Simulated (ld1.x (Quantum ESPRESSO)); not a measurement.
**Gd (Z = 64) RRKJ: all-electron and pseudo phase curves**

- Element: Gd (Z = 64)
- Generator: ld1.x (Quantum ESPRESSO) 7.5
- Type: norm-conserving RRKJ (Kleinman–Bylander form)
- Functional: LDA (PZ)
- Relativity: fully relativistic
- Frozen core: [Kr] 4d10
- Valence charge: 18
- Reference configuration: 4f7 5s2 5p6 5d1.5 6s1.5 6p0
- Partial waves: 5p (bound): rc 2.65 bohr; 5d (bound): rc 2.10 bohr; 4f (bound): rc 0.70 bohr; 5s (bound): rc 1.65 bohr
- Local potential: the s channel
- Core correction: Bessel-smoothed model core inside 0.35 bohr
- rho0: 0.001

Open shells are filled in proportion to 2j + 1 (rel_dist='average').

Occupied shells without a wave of their own: 6s. They enter only through the test configuration that unscreens the potential, and ld1.x also counts them in the model core charge.

The phase is arctan(r·u′/u) with u = r·R(r), unwrapped; energies in Ry, scanned from -6 to 5 Ry. A pole is an energy at which the radial function vanishes at the test radius. The pseudo phase is shifted by a multiple of π to meet the all-electron one at the reference energy, and phase errors are pseudo minus all-electron; the curves can meet again beyond the range given. Levels narrower than the energy grid can be missing from the lists of poles. n/a: not evaluated, since a narrow level or a reset projector energy made the automatic matching unsafe.

Problem. For each channel, where are the poles, and over which energies does the pseudopotential scatter like the atom?

Solution.

```csv
channel,radius (bohr),reference energy (Ry),"poles, all-electron","poles, pseudo",unbroken range about the reference energy with phases within 0.05 rad,phase error 1 Ry above the reference energy (rad)
s,2.89,-3.60,"-3.55, 2.64","-3.55, 2.30",below -0.4,-0.001
p1/2,2.89,-2.18,"-2.05, 3.72","-2.05, 4.18",n/a,n/a
p3/2,2.89,-1.86,"-1.68, 4.13","-1.68, 3.81",below 0.5,-0.003
d3/2,2.89,-0.18,0.61,0.61,the whole range,-0.000
d5/2,2.89,-0.16,0.68,0.68,below 3.0,-0.000
f5/2,2.89,-0.63,"-0.60, 3.50","-0.60, 3.63",below 1.4,+0.002
f7/2,2.89,-0.57,"-0.55, 3.52","-0.55, 3.65",below 1.5,+0.002
```

A Bessel basis up to 400 Ry misses an occupied level by 0.72 Ry, so cutoffs and ghosts were not judged. ld1.x takes every shell without a wave as core, so the model core holds the 6s electrons as well and exchange and correlation see them twice. This cancels in the reference configuration, but the file is broken for other ones, and its errors say nothing about a proper core correction.

Phases in the f7/2 channel:

```
E (Ry)  all-electron  pseudo
 -6.00         1.436   1.436
 -5.48         1.431   1.431
 -4.96         1.424   1.424
 -4.44         1.417   1.417
 -3.92         1.409   1.409
 -3.40         1.398   1.398
 -2.88         1.386   1.386
 -2.36         1.371   1.371
 -1.84         1.350   1.350
 -1.32         1.320   1.320
 -0.80         1.245   1.245
 -0.28        -1.842  -1.842
  0.24        -1.948  -1.947
  0.76        -2.124  -2.119
  1.28        -2.643  -2.616
  1.80        -3.887  -3.837
  2.32        -4.417  -4.394
  2.84        -4.596  -4.580
  3.36        -4.690  -4.674
  3.88        -4.758  -4.739
  4.40        -4.823  -4.795
  4.92        -4.906  -4.857
```

The run behind this took 3.7 s of wall time on one thread (processor not recorded).
